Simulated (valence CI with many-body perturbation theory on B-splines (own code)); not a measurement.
## E1 line list for Md LXIX

Level of theory: valence CI with perturbative core correlation (CI+MBPT): five valence electrons over a frozen Dirac-Fock core [Ar] 3d10, radial functions for each j: 11 s, 11 p, 10 d, 8 f, 5 g, 2 h, with the one-electron correlation potential Σ1, the two-electron term Σ2, the three-electron term Σ3, Breit, model QED; selected CI, second order for the rest, scaled by the run's own slope (own B-spline code, finite nucleus).

No measured spectrum was set against this ion. As an estimate, large intervals hold to a few tenths of a per cent, small ones and those within an open d or f shell to about a per cent. Among the levels kept, up to 2100 cm⁻¹ of a level comes from second order outside the variational space, and about a tenth of that is noise between levels of different J, which matters for small intervals.

Lines 1 to 50 of 562 in falling wavelength, among levels below 1547.3 eV, chosen from the strongest by gf and those to the six lowest levels. Wavelengths and rates use the calculated energies. Electric multipoles are in the length gauge, E1 and E2 with the static RPA response of the core. Weak lines are less certain than strong ones. Lines between different terms over intervals too small for the method are left out, as are lines whose strength nearly cancels. Where a level lies close to another of its J and parity, the split of strength between their lines is uncertain.

Levels are named by their leading jj configuration (3d3/2^4 stands for four electrons in 3d with j = 3/2), which in mixed levels can hold well under half, so a name can repeat and another be missing. Letters in brackets count levels of one name in rising energy.

```tsv
λ vac (Å)	Upper	Lower	A (s⁻¹)	S (a.u.)
84.44	(4s 4p1/2^2 4d3/2^2) J=5/2	(4s^2 4p1/2 4d3/2^2) J=3/2	1.85e+10	3.30e-02
83.24	(4s 4p1/2 4p3/2^2 4d3/2) J=7/2 [a]	(4s^2 4p3/2^2 4d3/2) J=5/2	1.17e+10	2.65e-02
80.64	(4s 4p1/2^2 4p3/2 4d3/2) J=7/2	(4s^2 4p1/2 4p3/2 4d3/2) J=5/2 [b]	2.13e+10	4.41e-02
79.52	(4s 4p1/2^2 4d3/2 4d5/2) J=9/2	(4s^2 4p1/2 4p3/2 4f5/2) J=7/2 [b]	1.52e+10	3.77e-02
77.97	(4s 4p1/2 4p3/2^2 4d3/2) J=9/2	(4s 4p1/2^2 4d3/2 4d5/2) J=7/2 [a]	1.13e+10	2.64e-02
77.70	(4s 4p1/2 4p3/2^2 4d3/2) J=9/2	(4s^2 4p3/2^2 4d3/2) J=7/2	1.79e+10	4.14e-02
77.08	(4s 4p1/2^2 4p3/2 4f5/2) J=7/2 [a]	(4s^2 4p1/2 4p3/2 4f5/2) J=5/2 [c]	1.39e+10	2.51e-02
75.37	(4s 4p1/2^2 4d3/2^2) J=1/2	(4s^2 4p1/2 4d3/2^2) J=1/2	6.15e+10	2.60e-02
74.99	(4s 4p1/2^2 4p3/2 4f5/2) J=9/2	(4s^2 4p1/2 4p3/2 4f5/2) J=7/2 [c]	3.23e+10	6.72e-02
74.80	(4s 4p1/2^2 4p3/2 4d5/2) J=9/2	(4s^2 4p1/2 4p3/2 4d5/2) J=9/2	2.36e+10	4.89e-02
74.56	(4s 4p1/2^2 4p3/2 4d5/2) J=7/2 [a]	(4s^2 4p1/2 4p3/2 4d5/2) J=7/2 [b]	1.48e+10	2.42e-02
73.93	(4s 4p1/2^2 4p3/2 4f7/2) J=11/2	(4s^2 4p1/2 4p3/2 4f7/2) J=11/2	2.65e+10	6.34e-02
73.37	(4s 4p1/2^2 4p3/2 4d5/2) J=7/2 [a]	(4s^2 4p1/2 4p3/2 4d5/2) J=5/2 [b]	2.08e+10	3.24e-02
72.96	(4s 4p1/2^2 4d5/2^2) J=9/2	(4s^2 4p1/2 4d5/2^2) J=9/2	2.82e+10	5.41e-02
72.79	(4s 4p1/2^2 4p3/2^2) J=5/2	(4s^2 4p1/2 4p3/2^2) J=5/2	2.67e+10	3.05e-02
72.35	(4s 4p1/2^2 4p3/2 4f7/2) J=9/2 [a]	(4s^2 4p1/2 4p3/2 4f7/2) J=9/2 [b]	2.18e+10	4.08e-02
72.20	(4s 4p1/2^2 4d5/2^2) J=9/2	(4s^2 4p1/2 4d5/2^2) J=7/2	4.59e+10	8.53e-02
71.83	(4s 4p1/2^2 4p3/2 4f7/2) J=9/2 [a]	(4s^2 4p1/2 4p3/2 4f7/2) J=7/2 [b]	2.44e+10	4.46e-02
71.55	(4s 4p1/2^2 4d3/2^2) J=3/2	(4s^2 4p1/2 4d3/2^2) J=5/2	5.49e+10	3.97e-02
71.31	(4s 4p1/2^2 4p3/2 4f5/2) J=9/2	(4s^2 4p1/2 4p3/2 4f5/2) J=9/2	3.09e+10	5.53e-02
71.17	(4s 4p1/2^2 4p3/2 4f7/2) J=11/2	(4s^2 4p1/2 4p3/2 4f7/2) J=9/2 [a]	4.90e+10	1.05e-01
71.15	(4s 4p1/2 4p3/2^2 4d3/2) J=7/2 [b]	(4s^2 4p3/2^2 4d3/2) J=5/2	1.80e+10	2.57e-02
71.01	(4s 4p1/2^2 4d5/2^2) J=5/2	(4s^2 4p1/2 4d5/2^2) J=5/2	3.80e+10	4.02e-02
70.83	(4s 4p1/2^2 4p3/2 4d5/2) J=9/2	(4s^2 4p1/2 4p3/2 4d5/2) J=7/2 [a]	4.33e+10	7.59e-02
70.53	(4s 4p1/2^2 4d5/2^2) J=5/2	(4s^2 4p1/2 4d5/2^2) J=3/2	4.40e+10	4.57e-02
70.50	(4s 4p1/2^2 4p3/2 4d5/2) J=5/2 [a]	(4s^2 4p1/2 4p3/2 4d5/2) J=5/2 [a]	3.35e+10	3.47e-02
70.37	(4s 4p1/2^2 4p3/2 4f7/2) J=9/2 [a]	(4s^2 4p1/2 4p3/2 4f7/2) J=7/2 [a]	2.05e+10	3.53e-02
70.28	(4s 4p1/2^2 4p3/2 4f5/2) J=7/2 [a]	(4s^2 4p1/2 4p3/2 4f5/2) J=7/2 [b]	1.66e+10	2.27e-02
70.23	(4s 4p1/2^2 4p3/2 4f7/2) J=7/2 [a]	(4s^2 4p1/2 4p3/2 4f7/2) J=5/2 [a]	3.35e+10	4.59e-02
70.23	(4s 4p1/2^2 4p3/2 4f7/2) J=7/2 [a]	(4s^2 4p1/2 4p3/2 4f7/2) J=7/2 [a]	2.60e+10	3.56e-02
70.06	(4s 4p1/2^2 4p3/2 4d3/2) J=7/2	(4s^2 4p1/2 4p3/2 4d3/2) J=7/2	3.44e+10	4.67e-02
70.06	(4s 4p1/2^2 4d3/2 4d5/2) J=5/2 [a]	(4s^2 4p1/2 4d3/2 4d5/2) J=5/2	2.93e+10	2.98e-02
70.04	(4s 4p1/2^2 4p3/2 4d3/2) J=5/2 [a]	(4s^2 4p1/2 4p3/2 4d3/2) J=5/2 [a]	3.32e+10	3.38e-02
69.99	(4s 4p1/2^2 4p3/2 4f7/2) J=3/2	(4s^2 4p1/2 4p3/2 4f7/2) J=5/2 [b]	5.75e+10	3.89e-02
69.96	(4s 4p1/2^2 4d3/2 4d5/2) J=7/2 [a]	(4s^2 4p1/2 4d3/2 4d5/2) J=7/2	2.20e+10	2.98e-02
69.88	(4s 4p1/2^2 4p3/2 4f5/2) J=7/2 [a]	(4s^2 4p1/2 4p3/2 4f5/2) J=5/2 [a]	2.26e+10	3.05e-02
69.88	(4s 4p1/2^2 4p3/2 4f5/2) J=7/2 [a]	(4s^2 4p1/2 4p3/2 4f5/2) J=7/2 [a]	1.62e+10	2.18e-02
69.69	(4p1/2^2 4p3/2^3) J=3/2	(4s 4p1/2 4p3/2^3) J=3/2 [b]	3.29e+10	2.20e-02
69.66	(4s 4p1/2^2 4p3/2 4f7/2) J=5/2 [a]	(4s^2 4p1/2 4p3/2 4f7/2) J=7/2 [b]	2.16e+10	2.16e-02
69.57	(4s 4p1/2^2 4p3/2^2) J=5/2	(4s^2 4p1/2 4p3/2^2) J=3/2	3.79e+10	3.78e-02
69.49	(4s 4p1/2 4p3/2^3) J=5/2	(4s^2 4p3/2^3) J=3/2	4.30e+10	4.27e-02
69.32	(4s 4p1/2^2 4p3/2 4d5/2) J=5/2 [a]	(4s^2 4p1/2 4p3/2 4d5/2) J=3/2 [a]	4.28e+10	4.22e-02
69.26	(4s 4p1/2^2 4d5/2^2) J=1/2	(4s^2 4p1/2 4d5/2^2) J=1/2	8.94e+10	2.93e-02
69.25	(4s 4p1/2^2 4d3/2 4d5/2) J=9/2	(4s^2 4p1/2 4d3/2 4d5/2) J=9/2	3.63e+10	5.95e-02
69.19	(4s 4p1/2^2 4p3/2 4d5/2) J=7/2 [b]	(4s^2 4p1/2 4p3/2 4d5/2) J=5/2 [b]	1.98e+10	2.59e-02
69.00	(4s 4p1/2^2 4d3/2 4d5/2) J=5/2 [a]	(4s^2 4p1/2 4d3/2 4d5/2) J=7/2	2.59e+10	2.52e-02
68.56	(4s 4p1/2^2 4p3/2 4d5/2) J=1/2	(4s^2 4p1/2 4p3/2 4d5/2) J=3/2 [b]	7.12e+10	2.27e-02
68.41	(4s 4p1/2^2 4p3/2 4f5/2) J=5/2 [b]	(4s^2 4p1/2 4p3/2 4f5/2) J=5/2 [c]	2.32e+10	2.19e-02
68.28	(4s 4p1/2^2 4p3/2 4f7/2) J=5/2 [a]	(4s^2 4p1/2 4p3/2 4f7/2) J=7/2 [a]	2.51e+10	2.37e-02
68.17	(4s 4p1/2^2 4d3/2^2) J=5/2	(4s^2 4p1/2 4d3/2^2) J=5/2	4.89e+10	4.58e-02
```

A run of the calculation behind this took 4.9 min of wall time on one thread of Arm Neoverse V2. The host was shared with other jobs.
